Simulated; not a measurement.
Excited configurations of Rf III: one electron is placed in a higher orbital outside [Rn] 5f14 7s1. The ground configuration is [Rn] 5f14 7s2. Method: scalar-relativistic Kohn-Sham, BLYP, spin-polarised, spherical densities, finite nucleus; open shells are filled with parallel spins first (spin-orbit coupling, left out, can overturn this in heavy ions); Fermi nuclear charge, rms radius 5.95 fm (estimated from 0.836 A^(1/3) + 0.57 fm); computed with a radial shooting solver on a logarithmic mesh with Libxc functionals. Excitation = E - E(ground); binding = E(ion) - E, where the ion is the core of charge +3; n* = 3/sqrt(2 binding) in atomic units, and the quantum defect is n - n*.

| outer orbital | excitation (eV) | binding (eV) | n* | <r> (bohr) |
|---|---|---|---|---|
| 6d | 1.772 | 22.229 | 2.347 | 2.290 |
| 6f | 15.600 | 8.400 | 3.818 | 5.187 |
| 7p | 7.199 | 16.801 | 2.700 | 3.639 |
| 7d | 14.094 | 9.906 | 3.516 | 5.418 |
| 7f | 18.381 | 5.620 | 4.668 | 9.255 |

The Delta-SCF ionisation energy is 24.000 eV (NIST Atomic Spectra Database: 23.84 eV, theoretical). Self-interaction in the functional shifts the binding energies and quantum defects, so they are the method's values and not measured ones.

Timing: 7 timed runs behind this took 0.42 to 0.66 s of wall time each (median 0.44 s), on one thread (processor not recorded).
